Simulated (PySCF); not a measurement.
## Spin states of LiAt

Unrestricted PBE0; PySCF, scalar-relativistic core potentials, basis sets Li def2-SVPD, At def2-SVPD with ECP60. Outer shells of the fragments: Li 2s1; At 5d10 6s2 6p5.

Followed along the bond (rough minima from three points):

```csv
2Ms+1,unpaired,⟨S²⟩ at the start,R at minimum (Å),Te (eV)
1,none,0.00,2.49,0.00
3,"σ ↑, π ↑",2.00,none in the scan,≤ 3.48
```

Solutions found at the starting distance of 2.710 Å, counted from the lowest of them; the search is not exhaustive and high or unbound solutions are not listed, so other states can lie among these:

```csv
2Ms+1,unpaired,term,E (eV),⟨S²⟩,⟨Lz²⟩,μ (D)
1,none,¹Σ⁺,0.00,0.00,0.00,-8.05
3,"σ ↑, π ↑",³Π,3.46,2.00,1.00,3.68
1,"σ ↑, π ↓",mixed,3.48,1.00,1.00,3.92
3,σ ↑↑,³Σ⁺,4.03,2.00,0.00,3.34
3,π ↑↑,mixed,4.56,2.00,2.00,1.71
3,π ↑↑,mixed,4.69,2.00,2.00,2.04
```

A term symbol is given only where ⟨S²⟩ and ⟨Lz²⟩ are close to those of a pure state; real π, δ and φ orbitals otherwise mix terms. A positive dipole means Li(−)At(+).

These are scalar-relativistic numbers at best; spin–orbit coupling would shift them, the dissociation energy most. Counting both spins, an empty level lies below a filled one in some of these solutions, because spin and occupation are held.

The PySCF run behind this (2 atoms in its input) needed 3.6 s of wall time on one thread of Intel Xeon 6975P-C (Granite Rapids). The host was shared with other jobs, which can slow a run.
